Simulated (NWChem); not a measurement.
```
                    SMILES           formula  geometry optimised at
-  -----------------------  ----------------  ---------------------
A  [F][Zr]([Cl])([Cl])[Cl]            ZrCl3F          PBE0/def2-SVP
B          [NH2][Sn][SiH3]  SnSiNH5, singlet    PBE-D3(BJ)/def2-SVP
C              [OH][Sn][F]    SnHOF, singlet          PBE0/def2-SVP
D            F[Si@@H](O)NC          CH6FNOSi          PBE0/def2-SVP
```

### Question
Rank by dipole moment, lowest first, as NWChem gives it at OLYP/def2-SVP; def2 core potentials past Kr. Flexible species stand in one conformer each, which need not be the lowest.

### Answer
A (0.09 D), D (0.87 D), C (1.48 D), B (1.92 D)
